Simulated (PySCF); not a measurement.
**Inner-shell spinors of the heavy atoms in Au(pzH)H, C$_{3}$H$_{5}$AuN$_{2}$**

Cartesian coordinates in Å; atom numbers follow the order of the lines, from 1:
```xyz
11

Au   -0.0575    0.0155   -2.7444
N    -0.0623    0.0631   -0.5994
C    -0.7642    0.7879    0.2667
C    -0.4160    0.4452    1.5850
C     0.5498   -0.5362    1.4502
N     0.7227   -0.7274    0.1287
H    -1.4858    1.5170   -0.0956
H    -0.8101    0.8588    2.5092
H     1.1157   -1.1026    2.1863
H     1.3465   -1.3715   -0.3426
H    -0.0407   -0.0353   -4.3133
```

Level of theory for the core levels: PBE0/pcSseg-1 (x2c-TZVPall-2c with s functions decontracted on Au), no solvent, Gaussian nuclear model, PBE0-D3(BJ)/def2-SVP geometry (PySCF integrals, density fitting).

Spinor energies are not binding energies: they lack relaxation and carry the functional's self-interaction error, while the splittings of deep shells compare well with spectra.

Q: List the spinor energies −ε of Au1 between 25 eV and 9 keV with their spin–orbit splittings (two-component X2C with spin–orbit coupling (screened-nuclear two-electron part)).

A: 
| shell | −ε (eV) | splitting (eV) |
| --- | --- | --- |
| 3s | 3382.8 |  |
| 3p1/2 | 3117.2 | 405.88 |
| 3p3/2 | 2711.4 |  |
| 3d3/2 | 2272.3 | 86.99 |
| 3d5/2 | 2185.3 |  |
| 4s | 743.0 |  |
| 4p1/2 | 629.4 | 97.70 |
| 4p3/2 | 531.7 |  |
| 4d3/2 | 345.9 | 18.43 |
| 4d5/2 | 327.5 |  |
| 4f5/2 | 87.57 | 3.75 |
| 4f7/2 | 83.82 |  |
| 5s | 112.86 |  |
| 5p1/2 | 75.45 | 16.64 |
| 5p3/2 | 58.81 |  |

The PySCF run behind this (11 atoms in its input) took 3.6 min (wall time) on one thread of Intel Xeon 6975P-C, with a peak memory of 1.6 GiB. The host was shared, so the time is rough.
